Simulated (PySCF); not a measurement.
Electronic absorption of C7H6N2

Species: C₇H₆N₂.
SMILES: `c1ccn2cncc2c1`

Theory: TDDFT CAM-B3LYP/def2-SVPD, vertical, gas phase, core orbitals frozen in the response in PySCF. Isolated species at its PBE0-D3(BJ)/def2-SVP geometry, gas phase.

Predict the UV-vis stick spectrum at this level.

```csv
state,E (eV),ν̃ (cm⁻¹),f,|μ| (D),symmetry,"main configurations (H = HOMO, L = LUMO)"
S1,3.91,31550,0.055,1.92,A′,H→L (96%)
S2,5.03,40590,0.098,2.27,A′,"H→L+1 (72%), H-1→L (25%)"
S3,5.59,45090,0.0002,0.11,–,H→L+2 (93%)
S4,6.21,50110,0.0022,0.31,A″,"H-2→L (88%), H-2→L+5 (8%)"
S5,6.23,50240,0.0006,0.16,–,H→L+3 (92%)
S6,6.26,50470,0.619,5.11,A′,"H-1→L (67%), H→L+1 (21%)"
S7,6.47,52200,0.0005,0.15,–,"H→L+4 (78%), H→L+7 (11%)"
S8,6.51,52510,0.053,1.47,A′,"H→L+5 (74%), H-1→L+1 (18%)"
S9,6.59,53130,0.0019,0.27,–,H-2→L+1 (85%)
S10,6.86,55300,0.0004,0.13,–,"H→L+7 (66%), H→L+8 (20%), H→L+4 (11%)"
```

Triplets (Tamm–Dancoff): T1 2.74 eV, H→L (91%); T2 3.73 eV, H→L+1 (93%); T3 4.60 eV, H-1→L (73%), H→L+5 (10%); T4 5.32 eV, H→L+5 (68%), H-1→L (12%), H-3→L (10%).

The lowest singlet comes at 317 nm (377 kJ/mol) in the ultraviolet; it is of moderate strength; its leading configuration is HOMO→LUMO (96%). The strongest level in the table is S6 at 6.26 eV (198 nm, f = 0.619). Löwdin shares by element: HOMO carbon 57% or more (atoms not listed hold the other 43%); LUMO carbon 69% or more (atoms not listed hold the other 31%). Of the 10 states listed, 4 reach f = 0.01 and 2 stay under 0.0005. The listed states span 2.94 eV, and the widest gap between neighbours is 1.12 eV (S1 to S2). The oscillator strengths of these states sum to 0.832; summed over the whole spectrum of an exact calculation they would give the number of electrons, 62 (Thomas–Reiche–Kuhn). The vertical ionisation energy (ΔSCF) is 7.67 eV, 0.81 eV above S10. Symmetry labels in Cs follow from the direction of the transition dipole and are given only for states with f of 0.002 or more. The window holds the lowest 10 singlets.

Time and hardware: the TDDFT CAM-B3LYP/def2-SVPD run behind this (15 atoms in its input) took 2.2 min of wall time on one thread (processor not recorded).
